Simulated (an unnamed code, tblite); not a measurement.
Cost and result up the ladder for C6H10MnO6 (relaxed from a model of cis-Mn(H2O)2(malonaldehydate)2, whose bonding it doesn't keep) (23 atoms). Charge 0, multiplicity 6. Geometry: r2SCAN-D4/def2-SVP.

```
atom   x (Å)   y (Å)   z (Å)
 Mn1   0.400   0.166   0.406
  O2  -2.844   0.428   0.282
  H3  -2.534  -0.454   0.578
  H4  -2.382   0.495  -0.577
  O5  -0.856   1.427   1.623
  H6  -1.753   1.196   1.215
  H7  -0.720   2.372   1.466
  O8  -0.609   0.514  -1.415
  C9  -0.238   1.288  -2.354
 C10   0.846   2.175  -2.337
 C11   1.676   2.383  -1.214
 O12   1.604   1.801  -0.100
 H13  -0.846   1.261  -3.283
 H14   1.036   2.770  -3.234
 H15   2.472   3.153  -1.325
 O16  -0.958  -1.418   0.892
 C17  -0.654  -2.593   1.263
 C18   0.637  -3.109   1.434
 C19   1.814  -2.367   1.215
 O20   1.897  -1.164   0.843
 H21  -1.500  -3.281   1.473
 H22   0.737  -4.148   1.759
 H23   2.776  -2.897   1.390
```

The unnamed code on 8 threads of Arm Neoverse V1 on a shared host; xTB runs through tblite. Times are rough, summed over both states, and most runs start from the orbitals of an earlier one. No level here is sound enough to serve as a yardstick. The other state is a quintet, and no other spin of it was run.

The xTB rows come from tblite. In the sextet geometry the species has come apart into loosely held pieces. In the quintet geometry the species has come apart into loosely held pieces.

Run but left out: PBE0-D4/def2-TZVP (charge +1 quintet: ⟨S²⟩ 6.34, where a pure state has 6.00).

Raw xTB energies of ions are shifted by several eV, and xTB has no spin-polarisation term.

```
                         level  functions  wall time
                      GFN2-xTB         67          -
                      GFN1-xTB         77          -
PBE-D4/def2-TZVP (with forces)        477       30 s
           r2SCAN-D4/def2-TZVP        477       57 s
```

Problem. Estimate what each level gives for the vertical IE (eV).

Solution. 
| level | vertical IE (eV) | remarks |
| --- | --- | --- |
| GFN2-xTB | 10.25 | – |
| GFN1-xTB | 12.22 | – |
| PBE-D4/def2-TZVP (with forces) | 6.91 | spin-contaminated (⟨S²⟩ 6.18) (+1 quintet) |
| r2SCAN-D4/def2-TZVP | 7.27 | spin-contaminated (⟨S²⟩ 6.29) (+1 quintet) |
